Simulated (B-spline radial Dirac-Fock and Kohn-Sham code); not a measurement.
The computed values come from a radial finite-basis atomic code: ΔSCF Dirac-Fock with Breit, self-energy and vacuum polarisation, finite nucleus, configuration average. Correlation and solid-state effects are left out.

Q: Identify the element and charge state from the binding energies below (tabulated ground configuration; the least bound level is included).

```csv
level,binding energy (eV)
1s,11197.6
2s,1511.4
2p1/2,1342.9
2p3/2,1311.6
3s,273.2
3p3/2,211.9
3d,116.2
```

A: Ge⁵⁺: Z = 32 with 27 electrons, [Ar] 3d9. The hydrogen-like estimate √(E/Ry) = 28.7 for the K level lies 3.3 below Z; the outermost level, at 116.2 eV, fixes the charge.

Q: An atom or ion in its tabulated ground configuration has these computed binding energies (the last is its least bound level). Which is it?

```tsv
level	binding energy (eV)
1s	121742.5
2s	29442.7
2p	26348.6
```

A: Pa⁸²⁺: Z = 91 with 9 electrons, [He] 2s2 2p5. The hydrogen-like estimate √(E/Ry) = 94.6 for the K level lies 3.6 above Z (screening lowers it, relativity raises it); the outermost level, at 26348.6 eV, fixes the charge.
